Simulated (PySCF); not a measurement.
# Two-component Hartree-Fock for Fr⁵¹⁺ (francium, charge +51)

Start: [Kr]. Calculated with PySCF 2.14 in an uncontracted even-tempered set (18 s from 3.3 bohr⁻², ratio 2.6; 16 p from 4.3 bohr⁻², ratio 2.6; 11 d from 4.3 bohr⁻², ratio 2.6; 5 f from 4.4 bohr⁻², ratio 2.8): generalised Hartree-Fock with the X2C-1e Hamiltonian and a Gaussian nucleus; spin-orbit coupling (SO) screened by Boettger's factors.

| spinor shell | electrons | ε, screened SO (eV) | weight of nominal j (screened SO) | rms radius, screened SO (bohr) |
| --- | --- | --- | --- | --- |
| 1s1/2 | 2 | -104402.4 | 1.000 | 0.0166 |
| 2s1/2 | 2 | -21473.4 | 1.000 | 0.0671 |
| 2p1/2 | 2 | -20749.9 | 1.000 | 0.0565 |
| 2p3/2 | 4 | -17831.8 | 1.000 | 0.0653 |
| 3s1/2 | 2 | -7305.2 | 1.000 | 0.169 |
| 3p1/2 | 2 | -6985.6 | 1.000 | 0.161 |
| 3p3/2 | 4 | -6290.8 | 1.000 | 0.177 |
| 3d3/2 | 4 | -5790.5 | 1.000 | 0.154 |
| 3d5/2 | 6 | -5645.1 | 1.000 | 0.158 |
| 4s1/2 | 2 | -3424.3 | 1.000 | 0.342 |
| 4p1/2 | 2 | -3275.0 | 1.000 | 0.337 |
| 4p3/2 | 4 | -3048.7 | 1.000 | 0.361 |

```
   quantity   screened SO
E (hartree)  -22381.74686
        M_J             0
       ⟨J²⟩         0.000
       ⟨L²⟩         0.165
       ⟨S²⟩         0.165
```

Breit and QED terms are absent; they matter most for the inner s and p1/2 levels.

Densities and radii are taken from the X2C orbitals without a picture-change correction, which distorts them close to the nucleus.
